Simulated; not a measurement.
## Molecular dynamics of CH8Ge

The input (input.yaml):

```yaml
crystal:
  periodic: [false, false, false]
  atoms:
    - { symbol: Ge, position_ang: [0.083926, -0.254975, -0.025792] }
    - { symbol: C, position_ang: [0.015058, -0.046432, 2.297272] }
    - { symbol: H, position_ang: [-1.074172, 0.052701, 2.409061] }
    - { symbol: H, position_ang: [0.404015, -0.698703, 3.102785] }
    - { symbol: H, position_ang: [0.509822, 0.933328, 2.360316] }
    - { symbol: H, position_ang: [1.438138, 0.064176, -0.685341] }
    - { symbol: H, position_ang: [-0.688468, 1.125434, 0.043834] }
    - { symbol: H, position_ang: [-0.896765, -1.223972, -0.716669] }
    - { symbol: H, position_ang: [0.919916, -1.807116, 0.697048] }
    - { symbol: H, position_ang: [0.528031, -1.04874, 1.465784] }
basis:
  gaussian: { orbitals: def2-SVP }
hamiltonian:
  xc: b3lyp
  dispersion: d4
md:
  timestep: 0.5
  n_steps: 200
  ensemble: nve
  temperature: 100.0
  initial_velocities: maxwell_boltzmann
  seed: 4404
```

Run as:

```bash
$ dft run input.yaml --threads 2 --pin off --max-ram 3072MiB --backend cpu --events-out ev --progress --plain --runs-dir out
```

It starts at the highest image of a converged band. Of that band: Neighbouring images differ by up to 2.7 eV, so the band resolves the path poorly. A vibrational analysis at the climbing image gives one clearly imaginary mode, 1961i cm⁻¹: a first-order saddle point.

Output, in part (step lines, the closing report, with atoms numbered from 0):

```
md step     0: t =     0.00 fs  T =   100.0 K  F+E_penalty+E_count = -57675.24301552 eV  E_kin = 0.103408 eV  conserved = -57675.13960752 eV  (24 SCF iters)
md step     1: t =     0.50 fs  T =    97.3 K  F+E_penalty+E_count = -57675.24020662 eV  E_kin = 0.100637 eV  conserved = -57675.13956924 eV  (25 SCF iters)
md step     2: t =     1.00 fs  T =    90.2 K  F+E_penalty+E_count = -57675.23269780 eV  E_kin = 0.093247 eV  conserved = -57675.13945080 eV  (25 SCF iters)
md step     3: t =     1.50 fs  T =    80.3 K  F+E_penalty+E_count = -57675.22236080 eV  E_kin = 0.083074 eV  conserved = -57675.13928673 eV  (24 SCF iters)
md step     4: t =     2.00 fs  T =    70.2 K  F+E_penalty+E_count = -57675.21176555 eV  E_kin = 0.072635 eV  conserved = -57675.13913049 eV  (24 SCF iters)
md step     5: t =     2.50 fs  T =    62.2 K  F+E_penalty+E_count = -57675.20335295 eV  E_kin = 0.064320 eV  conserved = -57675.13903313 eV  (24 SCF iters)
md step     6: t =     3.00 fs  T =    57.7 K  F+E_penalty+E_count = -57675.19865116 eV  E_kin = 0.059631 eV  conserved = -57675.13902010 eV  (24 SCF iters)
md step     7: t =     3.50 fs  T =    56.9 K  F+E_penalty+E_count = -57675.19788502 eV  E_kin = 0.058806 eV  conserved = -57675.13907943 eV  (22 SCF iters)
[... lines left out ...]
Total energy: -57678.71662969 eV, -2119.6537401026 hartree
Atom 0 at     0.107681    -0.340486    -0.915345 Å, force    -0.738311     1.094019    -1.286342 eV/Å
Atom 1 at    -0.054543     0.283770     6.533584 Å, force    -1.485385     1.402399    -0.233765 eV/Å
Atom 2 at     0.142232    -0.609383     5.972921 Å, force     0.712866    -0.615758    -0.445926 eV/Å
Atom 3 at    -0.665740     0.986717     5.888480 Å, force     0.364200    -0.672210     0.648209 eV/Å
Atom 4 at     0.774890     0.855371     6.919780 Å, force     1.037000     0.024071    -0.213421 eV/Å
Atom 5 at     0.952924     0.434767    -1.999759 Å, force    -0.356864     0.169093     0.631477 eV/Å
Atom 6 at    -0.120848     0.311082     0.468256 Å, force    -0.203151     0.244463    -0.379510 eV/Å
Atom 7 at    -1.135864    -0.858816    -1.725629 Å, force     0.113411     0.346008     0.554819 eV/Å
Atom 8 at     0.917866    -1.502656    -0.657271 Å, force     1.184898    -1.853525     0.480469 eV/Å
Atom 9 at    -0.607235     0.006811     7.426970 Å, force    -0.628664    -0.138561     0.243991 eV/Å
Dipole moment:    -0.026504     0.030977     0.067672 e Å
```

The steps, from the saved trajectory:

```csv
time (fs),T (K),potential energy less start (eV),conserved less start (meV/atom)
0.0,100,0.000,0.00
3.0,58,0.044,0.06
6.0,79,0.022,0.06
9.0,288,-0.194,0.08
12.0,600,-0.518,-0.12
15.0,1107,-1.045,-0.31
18.0,1359,-1.301,0.09
21.0,2085,-2.055,-0.29
24.0,2413,-2.392,-0.01
27.0,2541,-2.525,-0.05
30.0,2730,-2.719,-0.02
33.0,2889,-2.886,-0.13
36.0,3031,-3.032,-0.11
39.0,3261,-3.269,-0.05
42.0,3384,-3.397,-0.10
45.0,3372,-3.383,0.04
48.0,3386,-3.399,-0.17
51.0,3163,-3.167,0.10
54.0,3354,-3.367,-0.19
57.0,3334,-3.345,-0.03
60.0,3407,-3.419,0.01
63.0,3598,-3.619,-0.16
66.0,3368,-3.379,0.00
69.0,3242,-3.250,-0.09
72.0,3256,-3.264,-0.05
75.0,3315,-3.325,-0.02
78.0,3536,-3.554,-0.11
81.0,3450,-3.465,-0.04
84.0,3381,-3.394,-0.11
87.0,3307,-3.316,-0.04
90.0,3147,-3.151,-0.03
93.0,3278,-3.287,-0.01
96.0,3504,-3.521,-0.15
99.0,3400,-3.412,0.02
```

The run went to its last step. The conserved energy stayed within 0.36 meV per atom of its start (net change -0.11 meV per atom), so the integration is sound. The kinetic energy rose, since the run started high on the potential surface and went downhill. It ends in pieces (CH4 + GeH4), so much of that is their flight and rotation, not heat. A run of 0.1 ps of so small a system gives no equilibrium averages. The orbitals stay closed-shell, which can raise the energy where a bond breaks towards radicals; this wasn't checked here.

Between its relaxed ends the band would form Ge1–H9, C2–H10 and break Ge1–C2, H9–H10. These pairs go: Ge1–H9 1.91 → 1.44 Å, C2–H10 1.40 → 1.09 Å, Ge1–C2 2.33 → 7.48 Å, H9–H10 1.15 → 8.36 Å. In the last frame they stand as after the step (other bonds may differ from the relaxed reactants and products). Also parted: Ge1–H10 1.75 → 8.38 Å. It ends as CH4 + GeH4. Pairs count as bonded within 1.25 times the sum of covalent radii (0.12 Å more for H–H).

Last frame:

```xyz
10
Properties=species:S:1:pos:R:3
Ge 0.108 -0.341 -0.915
C -0.054 0.284 6.534
H 0.142 -0.609 5.973
H -0.666 0.987 5.888
H 0.775 0.855 6.920
H 0.953 0.435 -2.000
H -0.121 0.311 0.468
H -1.136 -0.859 -1.726
H 0.918 -1.503 -0.657
H -0.607 0.007 7.427
```

Run time: 4.8 min on 2 threads of Arm Neoverse V1 (shared host), peak memory 0.2 GiB.
